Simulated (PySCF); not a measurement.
Compound: C4H10SSi.
Numbering: `[CH2:1]=[CH:2][CH2:3][CH2:4][S:5][SiH3:6]` (hydrogens: H7, H8 on C1; H9 on C2; H10, H11 on C3; H12, H13 on C4; H14, H15, H16 on Si6)

Jobs on this species (16 atoms, 64 electrons) with PySCF (density fitting). Hardware of each: one thread of an Arm Neoverse V1, no GPU, on a shared host. The host was shared with other jobs, so the times are rough.

**Question.** Rank these jobs by wall time, shortest first.
A. PBE0/STO-3G; shieldings, charges and field gradients; 48 basis functions
B. PBE0/6-31G; shieldings, charges and field gradients; 82 basis functions
C. BHandHLYP/pcSseg-1; shieldings; 166 basis functions
D. PBE0-D3(BJ)/def2-SVP, grid level 1; geometry optimisation from a GFN2-xTB start; 142 basis functions

**Answer.** A (4.4 s), B (8.5 s), C (20 s), D (47 s).

All jobs:

```
                level and settings                                         work  basis functions  SCF cycles  wall time
                       PBE0/STO-3G      shieldings, charges and field gradients               48          12      4.4 s
                        PBE0/6-31G      shieldings, charges and field gradients               82          13      8.5 s
                     PBE0/def2-SVP      shieldings, charges and field gradients              142          13       14 s
                BHandHLYP/pcSseg-1                                   shieldings              166          12       20 s
                      KT2/pcSseg-1                                   shieldings              166          15       27 s
                    B97-D/pcSseg-1                                   shieldings              166          15       27 s
                CAM-B3LYP/pcSseg-1                                   shieldings              166          12       28 s
                    PBE0/def2-TZVP      shieldings, charges and field gradients              258          13       40 s
PBE0-D3(BJ)/def2-SVP, grid level 1  geometry optimisation from a GFN2-xTB start              142          34       47 s
```

**Question.** What do all jobs in the table cost together?

**Answer.** About 3.6 min; the longest takes about 22 % of that, and about 11 times as long as the shortest.
